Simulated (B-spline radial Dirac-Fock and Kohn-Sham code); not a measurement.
# Radiative decay of the 2s hole in Rf⁷⁺

System: Rf⁷⁺ in the configuration 1s2 2s2 2p6 3s2 3p6 3d10 4s2 4p6 4d10 4f14 5s2 5p6 5d10 5f11 6s2 6p6 (tabulated as the ground configuration, which this calculation does not bear out).

Input of the calculation (task.json; shells as n, l, electrons):

```json
{"items": [{
  "Z": 104,
  "q": 7,
  "cfg": [[1, 0, 2], [2, 0, 2], [2, 1, 6], [3, 0, 2], [3, 1, 6], [3, 2, 10], [4, 0, 2], [4, 1, 6], [4, 2, 10], [4, 3, 14], [5, 0, 2], [5, 1, 6], [5, 2, 10], [5, 3, 11], [6, 0, 2], [6, 1, 6]],
  "A": 267,
  "rrms": 5.9532,
  "do": ["binding", "quiet", "decay"],
  "holes": ["K", "L1", "L2", "L3", "M1", "M2", "M3", "M4", "M5", "N1", "N2", "N3", "N4", "N5", "N6", "N7"]
}]}
```

Command: `python xray_run.py task.json out`

These are calculated numbers from a radial B-spline solver; the model is independent-particle rates on relativistic LDA orbitals of the hole state (multipoles up to L = 3, Coulomb Auger matrix elements, transition energies from Dirac-Fock).

| line | multipole | energy (eV) | rate (s⁻¹) | share (%) |
| --- | --- | --- | --- | --- |
| L1-L3 | E1 | 8105.4 | 7.93e+14 | 11.1 |
| L1-M2 | E1 | 23244.6 | 2.64e+15 | 36.9 |
| L1-M3 | E1 | 24944.7 | 1.53e+15 | 21.4 |
| L1-M4 | E2 | 25647.5 | 1.58e+14 | 2.21 |
| L1-M5 | E2 | 25960.0 | 2.32e+14 | 3.25 |
| L1-N2 | E1 | 28923.8 | 7.35e+14 | 10.3 |
| L1-N3 | E1 | 29397.2 | 5.35e+14 | 7.47 |
| L1-N4 | E2 | 29734.4 | 2.96e+13 | 0.414 |
| L1-N5 | E2 | 29816.4 | 4.79e+13 | 0.670 |
| L1-N6 | E3 | – | 7.96e+11 | 0.0111 |
| L1-N7 | E3 | – | 9.53e+11 | 0.0133 |
| L1-O2 | E1 | 30525.5 | 2.03e+14 | 2.83 |
| L1-O3 | E1 | 30651.1 | 1.52e+14 | 2.13 |
| L1-O4 | E2 | 30790.0 | 6.45e+12 | 0.0901 |
| L1-O5 | E2 | 30808.8 | 1.06e+13 | 0.148 |
| L1-P2 | E1 | 30943.5 | 4.33e+13 | 0.606 |
| L1-P3 | E1 | 30970.3 | 3.18e+13 | 0.444 |

The listed lines hold 100.0 % of the radiative rate. A dash stands for an energy that rests on an unreliable hole state. The radiative width is 4.71 eV in the length form and 4.76 eV in the velocity form; the two differ because the transition energies are not eigenvalue differences of the potential that gave the orbitals.
